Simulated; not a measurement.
All-electron atom: the gallium ion Ga2+ in [Ne] 3s2 3p5 3d10 4s2 (not the ground configuration).

All-electron calculation, scalar-relativistic Kohn-Sham, BLYP, spin-polarised, spherical densities, finite nucleus; open shells are filled with parallel spins first; Fermi nuclear charge, rms radius 3.9973 fm. Program: a radial shooting solver on a logarithmic mesh with Libxc functionals.

Energy parts (hartree):
part                       energy
total                 -1939.80136
kinetic                1972.92424
electron-nucleus      -4643.73457
Hartree                 805.77518
exchange-correlation    -74.76621

Orbitals (lengths in bohr, moments of r in powers of bohr; r(max) is where P^2 peaks; r(90%) holds 90 % of the orbital's charge):
orbital  occ.  eigenvalue (hartree)      <r>     <r^2>  r(90%)   r(max)
1s up       1             -377.3780  0.04860  0.003178  0.0868  0.03178
1s down     1             -377.3539  0.04859  0.003177  0.0868  0.03178
2s up       1             -47.59867   0.2178   0.05595   0.337   0.1824
2s down     1             -47.58113   0.2178   0.05594   0.337   0.1824
2p up       3             -41.61941   0.1906   0.04452   0.311   0.1463
2p down     3             -41.59299   0.1906   0.04452   0.311   0.1463
3s up       1              -6.57821   0.6466    0.4821   0.966   0.5626
3s down     1              -6.51559   0.6478    0.4841   0.969   0.5629
3p up       3              -4.76252   0.6701    0.5281    1.03   0.5638
3p down     2              -4.70217   0.6720    0.5315    1.03   0.5643
3d up       5              -1.79460   0.7544    0.7227    1.27   0.5248
3d down     5              -1.74613   0.7613    0.7382    1.29   0.5254
4s up       1              -1.05647    1.982     4.469    2.93    1.708
4s down     1              -1.05226    1.989     4.500    2.94    1.714

The highest occupied level is 4s down at -28.633 eV. The spin density at the nucleus is 0.2055 e/bohr^3 (1s -0.9852, 2s 0.2892, 3s 0.7443, 4s 0.1571). Spin moment in Bohr magnetons: 1. The electron density at the nucleus is 2.859e+04 e/bohr^3 (large components only).

The calculation behind this took 0.27 s of wall time on one thread (processor not recorded).
